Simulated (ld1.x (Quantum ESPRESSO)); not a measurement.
**Reading a pseudo-wave (astatine)**

Columns: radius, all-electron u(r) and pseudo u(r) of the 6p shell (level -6.85 eV) of astatine in the configuration [Xe] 4f14 5d10 6s2 6p5; LDA (PZ), scalar-relativistic, RRKJ scheme, ld1.x (Quantum ESPRESSO) 7.5.

```json
{"r (bohr)": "0.098", "all-electron": "-0.1235", "pseudo": "0.0005"}
{"r (bohr)": "0.195", "all-electron": "0.0198", "pseudo": "0.0021"}
{"r (bohr)": "0.292", "all-electron": "0.2150", "pseudo": "0.0060"}
{"r (bohr)": "0.390", "all-electron": "0.1167", "pseudo": "0.0134"}
{"r (bohr)": "0.488", "all-electron": "-0.0937", "pseudo": "0.0259"}
{"r (bohr)": "0.585", "all-electron": "-0.2593", "pseudo": "0.0448"}
{"r (bohr)": "0.682", "all-electron": "-0.3321", "pseudo": "0.0713"}
{"r (bohr)": "0.780", "all-electron": "-0.3172", "pseudo": "0.1062"}
{"r (bohr)": "0.878", "all-electron": "-0.2393", "pseudo": "0.1491"}
{"r (bohr)": "0.975", "all-electron": "-0.1264", "pseudo": "0.1987"}
{"r (bohr)": "1.072", "all-electron": "0.0010", "pseudo": "0.2537"}
{"r (bohr)": "1.170", "all-electron": "0.1302", "pseudo": "0.3130"}
{"r (bohr)": "1.268", "all-electron": "0.2506", "pseudo": "0.3739"}
{"r (bohr)": "1.365", "all-electron": "0.3563", "pseudo": "0.4334"}
{"r (bohr)": "1.463", "all-electron": "0.4474", "pseudo": "0.4907"}
{"r (bohr)": "1.560", "all-electron": "0.5217", "pseudo": "0.5430"}
{"r (bohr)": "1.658", "all-electron": "0.5813", "pseudo": "0.5896"}
{"r (bohr)": "1.755", "all-electron": "0.6263", "pseudo": "0.6285"}
{"r (bohr)": "1.852", "all-electron": "0.6591", "pseudo": "0.6593"}
{"r (bohr)": "1.950", "all-electron": "0.6813", "pseudo": "0.6813"}
{"r (bohr)": "2.047", "all-electron": "0.6939", "pseudo": "0.6939"}
{"r (bohr)": "2.145", "all-electron": "0.6988", "pseudo": "0.6988"}
{"r (bohr)": "2.242", "all-electron": "0.6972", "pseudo": "0.6972"}
{"r (bohr)": "2.340", "all-electron": "0.6900", "pseudo": "0.6900"}
{"r (bohr)": "2.438", "all-electron": "0.6786", "pseudo": "0.6786"}
{"r (bohr)": "2.535", "all-electron": "0.6638", "pseudo": "0.6638"}
```

How many radial nodes do the two functions have?

The all-electron 6p function has n − l − 1 = 4 (the table is too coarse to show those close to the nucleus); the pseudo-wave has 0, since the states of the same l below it are removed with the core.

At about which radius was the pseudo-wave matched?

1.95 bohr. The columns agree to 0.0005 from 1.85 bohr on; several derivatives are matched, so the curves merge somewhat inside the radius.

Is the pseudo-wave norm-conserving?

Yes: the RRKJ scheme keeps the norm inside the radius equal to the all-electron one, which fixes the energy derivative of the logarithmic derivative at the level.

The calculation behind this took 2.2 s of wall time on one thread (processor not recorded).
